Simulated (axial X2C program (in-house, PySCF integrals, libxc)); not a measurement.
**DbI⁺: the levels of the configuration d2 s1 p(π)0**

Computed with an axial X2C code built on PySCF integrals: two-component X2C with atomic mean-field Coulomb and Gaunt terms, basis Db dyall-v3z, I dyall-v3z (cores contracted in-house). Orbitals come from Hartree–Fock averaged over the configuration Db d2 s1 p(π)0; CI then distributes these electrons over the d, s, p(π) shells of Db.

R = 2.676 Å (near the minimum of the configuration average).

Lowest levels of this model:

```
  Ω  energy (cm⁻¹)     g∥          configuration
3/2              0   2.42  80% d1 s2 + 12% d2 s1
1/2           1072   0.48  56% d1 s2 + 32% d2 s1
3/2           2824   0.40              96% d2 s1
1/2           5340   1.70  83% d2 s1 + 13% d1 s2
5/2           5885   4.68   91% d2 s1 + 7% d1 s2
3/2           6667   4.03  72% d2 s1 + 24% d1 s2
5/2           7379   5.72  70% d1 s2 + 24% d2 s1
3/2           8668   4.82  65% d2 s1 + 30% d1 s2
1/2           8683   0.04  84% d2 s1 + 12% d1 s2
7/2          10223   8.11              99% d2 s1
1/2          11751   1.27  57% d1 s2 + 32% d2 s1
5/2          11781   7.40              96% d2 s1
9/2          13664  11.77              99% d2 s1
5/2          15894   5.46              92% d2 s1
7/2          17832   9.14              96% d2 s1
7/2          20621   6.94      92% d2 s1 + 6% d3
9/2          22446  10.19      91% d2 s1 + 8% d3
7/2          23992   7.90     83% d2 s1 + 16% d3
```

g∥ is the magnitude of 2⟨Lz + ge Sz⟩ for the +Ω component.

From Ω and g∥ of the lowest level, whose 2⟨Lz + ge Sz⟩ is positive, find ⟨Sz⟩ and ⟨Lz⟩ (ge = 2.0023).

Ω = ⟨Lz⟩ + ⟨Sz⟩ = 3/2 and ⟨Lz⟩ + ge⟨Sz⟩ = 1.210, so ⟨Sz⟩ = -0.29 and ⟨Lz⟩ = 1.79.

Occupations of the active spinors in the lowest level by ω, shell by shell in order of energy: -5/2: 0.02; -3/2: 0.00 0.00 0.00; -1/2: 0.07 0.01 0.89 0.01; 1/2: 0.08 0.03 0.85 0.02; 3/2: 0.97 0.02 0.01; 5/2: 0.03. The leading determinant has weight 0.80 among 82.

This point took 3.6 s on 1 thread of Arm Neoverse V1 (shared host).

Dynamic correlation is missing, so gaps between terms are too wide and other configurations may lie lower; the lowest level listed is that of this model, not necessarily the ground state. The lowest levels belong to d1 s2, not to the averaged configuration, so orbitals and distance suit them less well. For d shells the ligand-field splittings (σ, π, δ) and their order can be off by a thousand cm⁻¹ or more. At most 4 roots were kept for each Ω > 0 (twice that for Ω = 0) within 3.2 eV of the lowest, so higher up levels can be missing between those listed; levels with Ω > 0 are doubly degenerate and listed once, Ω = 0 levels singly. Some active spinors are only partly of the character that their shell is named for, so the shell names and counts are nominal. States that fill the shells left empty in the average are placed too high. Along the bond the averaged SCF switches between close solutions, so this one may not be the lowest.
